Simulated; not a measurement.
Values are calculated unless marked as measured or tabulated.
Species: neutral neptunium. Configuration: [Rn] 5f4 6d1 7s2.

Code: a radial shooting solver on a logarithmic mesh with Libxc functionals. Model: Dirac Kohn-Sham, BLYP, spin-unpolarised, spherical densities, finite nucleus; open shells fill j = l - 1/2 first; Fermi nuclear charge, rms radius 5.7436 fm.

Energy parts (Ry):
total: -57722.8043
kinetic: 71000.9414
electron-nucleus: -149241.9176
Hartree: 21496.9959
exchange-correlation: -978.8240

Orbitals (lengths in bohr, moments of r in powers of bohr; r(max) is where P^2 peaks; r(90%) holds 90 % of the orbital's charge):
orbital,occ.,eigenvalue (Ry),<r^4>,r(90%),r(max)
1s1/2,2,-8727.516,1.853e-07,0.0249,0.007972
2s1/2,2,-1636.832,0.00002500,0.0881,0.04778
2p1/2,2,-1580.747,0.00001422,0.0762,0.03397
2p3/2,4,-1283.843,0.00002734,0.0899,0.04303
3s1/2,2,-414.6611,0.0008884,0.214,0.1349
3p1/2,2,-388.7381,0.0007505,0.206,0.1247
3p3/2,4,-320.1400,0.001208,0.232,0.1427
3d3/2,4,-278.5604,0.0007625,0.207,0.1096
3d5/2,6,-264.7198,0.0008734,0.214,0.1144
4s1/2,2,-106.3229,0.01794,0.451,0.3000
4p1/2,2,-94.52580,0.01819,0.453,0.2957
4p3/2,4,-76.54249,0.02802,0.505,0.3305
4d3/2,4,-57.61940,0.02923,0.512,0.3181
4d5/2,6,-54.32193,0.03292,0.527,0.3281
4f5/2,6,-29.43865,0.03450,0.534,0.2783
4f7/2,8,-28.57132,0.03654,0.542,0.2827
5s1/2,2,-23.74015,0.3202,0.923,0.6218
5p1/2,2,-19.10807,0.3825,0.966,0.6389
5p3/2,4,-14.79103,0.5951,1.08,0.7109
5d3/2,4,-7.97538,1.003,1.23,0.7665
5d5/2,6,-7.33337,1.145,1.27,0.7901
5f5/2,4,-0.29860,15.84,2.30,1.013
5f7/2,0,-0.22880,20.05,2.41,1.034
6s1/2,2,-3.60295,7.768,2.05,1.321
6p1/2,2,-2.25703,12.81,2.32,1.439
6p3/2,4,-1.55602,23.23,2.70,1.637
6d3/2,1,-0.17012,305.5,5.07,2.317
6d5/2,0,-0.13361,436.3,5.53,2.457
7s1/2,2,-0.30122,536.3,5.94,3.421
7p1/2,0,-0.10578,2109,8.33,4.433
7p3/2,0,-0.06528,4635,10.1,5.304

The highest occupied level is 6d3/2 at -2.315 eV. The configuration is held as typed, so some empty levels lie below it. The electron density at the nucleus is 6.757e+06 e/bohr^3.

The calculation behind this took 0.18 s (wall time) on one thread (processor not recorded).
